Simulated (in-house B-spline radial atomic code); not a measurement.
Lv⁴⁺. Computed with a B-spline radial atomic code. Model: all-electron spherical atom, spin shells full or empty, radial basis limit, no spin-orbit coupling, Breit or QED, empty-state partial waves extrapolated as (l+1/2)^-4, RPA, G0W0 and static COHSEX of the highest shell as one setting changes (uncorrelated shells keep exact exchange).

Configuration taken from the isoelectronic series.

Without the two-electron picture change, core correlation of heavy ions comes too large.

Given: element Lv; charge 4; filled core Rn; hamiltonian one-electron scalar X2C; mean-field start r2SCAN; highest l of empty states 9; nuclear rms radius 6.1226 fm; highest mean-field shell 7s.

Shell: 5f 7 7, 6d 5 5, 7s 1 1 (electrons up and down).

```json
{"lowest nl shells left uncorrelated": "0", "RPA correlation energy (hartree)": "-11.13", "G0W0 level (eV)": "-63.042", "G0W0 minus most complete (meV)": "0", "COHSEX level (eV)": "-65.422", "removal by RPA minus most complete (meV)": "0"}
{"lowest nl shells left uncorrelated": "1", "RPA correlation energy (hartree)": "-10.618", "G0W0 level (eV)": "-63.042", "G0W0 minus most complete (meV)": "0.2", "COHSEX level (eV)": "-65.421", "removal by RPA minus most complete (meV)": "-0.2"}
{"lowest nl shells left uncorrelated": "2", "RPA correlation energy (hartree)": "-10.348", "G0W0 level (eV)": "-63.043", "G0W0 minus most complete (meV)": "-0.5", "COHSEX level (eV)": "-65.423", "removal by RPA minus most complete (meV)": "0.6"}
{"lowest nl shells left uncorrelated": "3", "RPA correlation energy (hartree)": "-9.6206", "G0W0 level (eV)": "-63.041", "G0W0 minus most complete (meV)": "0.9", "COHSEX level (eV)": "-65.42", "removal by RPA minus most complete (meV)": "-0.4"}
{"lowest nl shells left uncorrelated": "4", "RPA correlation energy (hartree)": "-9.4056", "G0W0 level (eV)": "-63.044", "G0W0 minus most complete (meV)": "-2", "COHSEX level (eV)": "-65.427", "removal by RPA minus most complete (meV)": "2.5"}
{"lowest nl shells left uncorrelated": "5", "RPA correlation energy (hartree)": "-8.731", "G0W0 level (eV)": "-63.043", "G0W0 minus most complete (meV)": "-0.7", "COHSEX level (eV)": "-65.427", "removal by RPA minus most complete (meV)": "1.5"}
{"lowest nl shells left uncorrelated": "6", "RPA correlation energy (hartree)": "-7.5784", "G0W0 level (eV)": "-63.036", "G0W0 minus most complete (meV)": "6.7", "COHSEX level (eV)": "-65.415", "removal by RPA minus most complete (meV)": "-4.5"}
{"lowest nl shells left uncorrelated": "7", "RPA correlation energy (hartree)": "?", "G0W0 level (eV)": "?", "G0W0 minus most complete (meV)": "?", "COHSEX level (eV)": "?", "removal by RPA minus most complete (meV)": "?"}
{"lowest nl shells left uncorrelated": "8", "RPA correlation energy (hartree)": "?", "G0W0 level (eV)": "?", "G0W0 minus most complete (meV)": "?", "COHSEX level (eV)": "?", "removal by RPA minus most complete (meV)": "?"}
{"lowest nl shells left uncorrelated": "9", "RPA correlation energy (hartree)": "-5.719", "G0W0 level (eV)": "-63.027", "G0W0 minus most complete (meV)": "15.3", "COHSEX level (eV)": "-65.417", "removal by RPA minus most complete (meV)": "-14.6"}
{"lowest nl shells left uncorrelated": "10", "RPA correlation energy (hartree)": "-4.1336", "G0W0 level (eV)": "-62.969", "G0W0 minus most complete (meV)": "73.3", "COHSEX level (eV)": "-65.335", "removal by RPA minus most complete (meV)": "-53.8"}
{"lowest nl shells left uncorrelated": "11", "RPA correlation energy (hartree)": "-3.9829", "G0W0 level (eV)": "-62.987", "G0W0 minus most complete (meV)": "55.1", "COHSEX level (eV)": "-65.377", "removal by RPA minus most complete (meV)": "-35.8"}
{"lowest nl shells left uncorrelated": "12", "RPA correlation energy (hartree)": "-3.4833", "G0W0 level (eV)": "-62.995", "G0W0 minus most complete (meV)": "47.7", "COHSEX level (eV)": "-65.409", "removal by RPA minus most complete (meV)": "-29.6"}
{"lowest nl shells left uncorrelated": "13", "RPA correlation energy (hartree)": "-2.5852", "G0W0 level (eV)": "-62.966", "G0W0 minus most complete (meV)": "76.5", "COHSEX level (eV)": "-65.34", "removal by RPA minus most complete (meV)": "-62.4"}
{"lowest nl shells left uncorrelated": "14", "RPA correlation energy (hartree)": "-2.3965", "G0W0 level (eV)": "-63.03", "G0W0 minus most complete (meV)": "11.9", "COHSEX level (eV)": "-65.46", "removal by RPA minus most complete (meV)": "-7.3"}
{"lowest nl shells left uncorrelated": "15", "RPA correlation energy (hartree)": "-0.98027", "G0W0 level (eV)": "-62.701", "G0W0 minus most complete (meV)": "340.9", "COHSEX level (eV)": "-64.922", "removal by RPA minus most complete (meV)": "-229.5"}
{"lowest nl shells left uncorrelated": "16", "RPA correlation energy (hartree)": "-0.63979", "G0W0 level (eV)": "-62.761", "G0W0 minus most complete (meV)": "281.6", "COHSEX level (eV)": "-65.045", "removal by RPA minus most complete (meV)": "-212.6"}
{"lowest nl shells left uncorrelated": "17", "RPA correlation energy (hartree)": "-0.037406", "G0W0 level (eV)": "-61.734", "G0W0 minus most complete (meV)": "1308.3", "COHSEX level (eV)": "-62.774", "removal by RPA minus most complete (meV)": "-1655.5"}
```

(1) What follows for lowest nl shells left uncorrelated = 7?

(2) What follows for lowest nl shells left uncorrelated = 8?

Results:

(1) RPA correlation energy -7.3852 hartree; G0W0 level -63.045 eV; G0W0 minus most complete -2.6 meV; COHSEX level -65.437 eV; removal by RPA minus most complete 4.5 meV.

(2) RPA correlation energy -6.7894 hartree; G0W0 level -63.044 eV; G0W0 minus most complete -1.6 meV; COHSEX level -65.443 eV; removal by RPA minus most complete 3.4 meV.

Timing: 18 timed runs behind this took 3.5 to 32 s of wall time each (median 17 s), on one thread of Arm Neoverse N1. The hosts were shared, so the times are rough.
